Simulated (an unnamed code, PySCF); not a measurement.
Pair of molecules: NH3 (SMILES N) (first 4 atoms) with CHF3 (SMILES FC(F)F); geometry from B3LYP-D3(BJ)/def2-TZVP, rigid monomers moved along the line of their centres of mass till N1···H9 is 2.60 Å.
(charge 0, multiplicity 1):
```xyz
9

N     -0.0733    -0.1000     0.0294
H      0.7195    -0.6063    -0.3493
H     -0.9114    -0.5810    -0.2784
H     -0.0779     0.8174    -0.4029
F      1.2990     0.4996     4.1292
C      0.0759     0.1223     3.7133
F     -0.8138     1.0191     4.1775
F     -0.2037    -1.0676     4.2766
H      0.0352     0.0586     2.6238
```

Counterpoise-corrected where a basis set is named; no monomer relaxation. Rows marked so take none.

Rows in 6-31G*, STO-3G carry no dispersion term and start afresh at each structure (6-31G* with six Cartesian d functions).

Codes used: the unnamed code with Gaussian orbitals; PySCF for 6-31G* rows, STO-3G rows, the dispersion terms. Each number belongs to the level named beside it.

Task: One of these levels gives -218.0 meV for the interaction energy. Name it.
A) PBE-D3(BJ)/def2-TZVPPD
B) HF/STO-3G (no counterpoise)
C) M06-2X/6-31G* (no counterpoise)

Result: C, M06-2X/6-31G* (no counterpoise). The others give -110.1 (HF/STO-3G (no counterpoise)), -178.5 (PBE-D3(BJ)/def2-TZVPPD)
